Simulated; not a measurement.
The lawrencium ion Lr2+, configuration [Rn] 5f14 6d1 (not the ground configuration). All-electron calculation, Dirac Kohn-Sham, PBEsol, spin-unpolarised, spherical densities, finite nucleus; open shells fill j = l - 1/2 first; Fermi nuclear charge, rms radius 5.95 fm (estimated from 0.836 A^(1/3) + 0.57 fm). Program: a radial shooting solver on a logarithmic mesh with Libxc functionals.

Spin-orbit splittings of the eigenvalues, e(l+1/2) - e(l-1/2), with zeta = 2 splitting/(2l+1) and mean radii in bohr:

shell  occ.  splitting (eV)  zeta (eV)  <r> j=l-1/2  <r> j=l+1/2
2p        6            6827       4551      0.03733      0.04918
3p        6            1618       1079       0.1149       0.1361
3d       10           303.5      121.4       0.1165       0.1225
4p        6           445.2      296.8       0.2620       0.3019
4d       10           77.59      31.04       0.2947       0.3059
4f       14           21.93      6.266       0.2873       0.2926
5p        6           118.5      79.03       0.5498       0.6329
5d       10           17.35      6.939       0.6867       0.7147
5f       14           2.657     0.7591       0.9754        1.010
6p        6           18.45      12.30        1.302        1.581
6d        1           1.010     0.4041        2.389        2.537
7p        0           2.045      1.363        3.630        4.246

The calculation behind this took 0.29 s of wall time on one thread of Arm Neoverse N1. The host was shared, so the time is rough.
